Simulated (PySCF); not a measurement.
# Excitation energy of At⁺ by level of theory

At⁺ [Xe] 4f14 5d10 6s2 6p4 (3P) → At⁺ [Xe] 4f14 5d10 6s1 6p4 7s1 (5P), as a difference of total energies. Calculation: PySCF 2.14, in aug-cc-pwCVTZ-DK3 with one added diffuse shell each of s, d, f type (12s10p9d6f1g, 138 functions); the spin-free X2C one-electron Hamiltonian (Gaussian nucleus). The calculations carry no spin-orbit coupling.

```
method  excitation energy (eV)
   UHF                  21.472
   M06                  22.292
  BP86                  22.345
```

Spin-orbit coupling is strong in these open shells (close to jj coupling). The scalar numbers leave it out and a first-order estimate fails, so it can dominate the gap to the real levels.

The upper state lies above the first ionisation limit, where it may autoionise and the basis confines it. A Rydberg-like electron needs more diffuse functions than a valence basis has.

The promoted electron is Rydberg-like, and one or two diffuse shells describe it only roughly, which tends to raise the upper state.
